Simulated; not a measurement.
```yaml
crystal:
  periodic: [false, false, false]
  atoms:
    - {symbol: P, position_ang: [-0.566055, -0.541744, -0.275248]}
    - {symbol: P, position_ang: [-0.407585, 0.699511, 0.185001]}
    - {symbol: As, position_ang: [0.686715, 0.160290, -0.740785]}
    - {symbol: As, position_ang: [0.385027, -0.371067, 0.846073]}
basis:
  gaussian: {orbitals: pcseg-2}
hamiltonian: {xc: {name: wB97X-V}}
scf: {omitted_lower_state_checks: [starts]}
output: {forces: true}
```

```sh
$ dft run in.yaml --threads 4 --pin off --events-out ev --progress --plain --max-ram 3916MiB
```

It prints (some lines left out):

```
Functional definition: wB97X-V
1328 factors; their error is unknown
211 factors; integrals over basis functions are off by at most 4.5e-6 eV
mean field evaluation 1: about -140168.3679 eV, gradient 7.7e1 eV
mean field evaluation 2: about -140168.6386 eV, gradient 7.4e1 eV
mean field evaluation 4: about -140178.0054 eV, gradient 2.2e0 eV
mean field evaluation 8: about -140178.4754 eV, gradient 2.5e-1 eV
mean field evaluation 16: about -140178.4754 eV, gradient 1.7e-5 eV
mean field -140178.47541308 eV, -5151.4639550472 hartree, gradient 1.7e-5 eV, S^2 0.000000; 0 other end points of the search recorded, 0 dependent functions left out
reference -140178.47541164 eV, -5151.4639549944 hartree; 48, 48 occupied and 106, 106 virtual orbitals, 1328 factors
Total energy: -140178.47541164 eV, -5151.4639549944 hartree
Atom 0 at    -0.566055    -0.541744    -0.275248 Å, force   -87.620888  -104.018151   -54.999245 eV/Å
Atom 1 at    -0.407585     0.699511     0.185001 Å, force   -52.408120   129.876112    30.330128 eV/Å
Atom 2 at     0.686715     0.160290    -0.740785 Å, force    79.286437    16.536519   -70.232830 eV/Å
Atom 3 at     0.385027    -0.371067     0.846073 Å, force    60.742571   -42.394480    94.901946 eV/Å
Dipole moment:     0.062123    -0.006084    -0.005677 e Å
Checks for a lower state left out: starts
```

In this input the geometry is squeezed to about two thirds of its size. The run converged. The result belongs to that input, not to the species as meant.

Timing: the calculation behind this (4 atoms in its input) took 7.5 s on 4 threads of Arm Neoverse V2. The host was shared with other jobs. The program was a development build.
